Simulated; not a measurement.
Mc, 115 electrons, occupied as [Rn] 5f14 6d9 7s2 7p4 (a chosen configuration; the ground configuration is not known). Method: scalar-relativistic Kohn-Sham, SCAN, spin-polarised, spherical densities, finite nucleus; open shells are filled with parallel spins first (spin-orbit coupling, left out, can overturn this in heavy ions); meta-GGA in the generalised Kohn-Sham scheme; Fermi nuclear charge, rms radius 6.1 fm (estimated from 0.836 A^(1/3) + 0.57 fm); computed with a radial shooting solver on a logarithmic mesh with Libxc functionals.

X-ray form factor f0, the Fourier transform of the density (f0(0) = 115):

| sin(theta)/lambda (1/angstrom) | f0 (electrons) |
|---|---|
| 0.05 | 113.297 |
| 0.1 | 109.006 |
| 0.15 | 103.625 |
| 0.2 | 98.122 |
| 0.25 | 92.843 |
| 0.3 | 87.863 |
| 0.4 | 78.831 |
| 0.5 | 71.043 |
| 0.6 | 64.410 |
| 0.8 | 53.906 |
| 1 | 46.080 |
| 1.25 | 38.911 |
| 1.5 | 33.670 |
| 2 | 25.930 |

Timing: the calculation behind this took 0.44 s on one thread (processor not recorded).
